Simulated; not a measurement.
Cl4Si (SMILES Cl[Si](Cl)(Cl)Cl), singlet, at a GFN2-xTB geometry; B3LYP/3-21G.

This input is right and runs as meant.

Here is a job for the program.
Input:
```yaml
crystal:
  periodic: [false, false, false]
  atoms:
    - {symbol: Si, position_ang: [-0.00000000, 0.00000000, 0.00000000]}
    - {symbol: Cl, position_ang: [1.15408739, 1.15122039, 1.18326052]}
    - {symbol: Cl, position_ang: [-1.18855309, -1.15744030, 1.14236817]}
    - {symbol: Cl, position_ang: [1.17148700, -1.16838046, -1.14884152]}
    - {symbol: Cl, position_ang: [-1.13702131, 1.17460038, -1.17678717]}
basis:
  gaussian:
    orbitals: 3-21G.json
hamiltonian:
  xc: b3lyp
```
The basis file holds 3-21G in the JSON format of the Basis Set Exchange.

It converges to -2120.08431 Eh.

Edit:
```diff
   xc: b3lyp
+total_charge: 0.5
```

### Question
What does the program do after this edit?

### Answer
The charge isn't a whole number. The program stops before any SCF cycle: `Error: invalid value for 'total_charge': a molecule in open space takes a whole number`.

Edit:
```diff
   xc: b3lyp
+accuracy: tight
```

### Question
What does the program do after this edit?

### Answer
accuracy has a value that isn't offered. The program stops before any SCF cycle: `Error: YAML parse error: error: line 14 column 1: unknown variant 'tight', expected one of low, medium, high`.

Edit:
```diff
   xc: b3lyp
+kpoints:
+  mp_grid: {grid: [1, 1, 1]}
```

### Question
What does the program do after this edit?

### Answer
A plane-wave key was typed in a Gaussian-basis run. The program stops before any SCF cycle: `Error: invalid value for 'basis.gaussian': such a run doesn't read kpoints; remove what it names`.

Edit:
```diff
 crystal:
-  periodic: [false, false, false]
   atoms:
```

### Question
Predict the outcome of the edited job.

### Answer
periodic was left out. The program stops before any SCF cycle: `Error: YAML parse error: error: line 2 column 3: crystal: missing field 'lattice' (a structure is typed as 'lattice' and 'atoms', a molecule's as 'atoms' in Å alone, or read from a run's directory, 'checkpoint')`.
